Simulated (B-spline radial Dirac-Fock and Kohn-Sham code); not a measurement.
Level of theory: Dirac-Fock (average of configuration) total-energy differences with a finite nucleus, the Breit interaction including its frequency dependence, and self-energy and vacuum-polarisation corrections; a radial finite-basis atomic code. Free neutral atoms.

Question: Order these X-ray lines by photon energy, lowest first.
A. Sm Lγ2
B. Sn Lβ3
C. La Lβ6
D. Eu Lβ1
E. Ta Lℓ
F. Cf Mβ

Answer: B (3754.4 eV), F (3947.9 eV), C (5201.7 eV), D (6456.8 eV), E (7165.9 eV), A (7457.1 eV).

Values without a named source are computed, but for edge energies of neutral atoms, which are taken from tables.
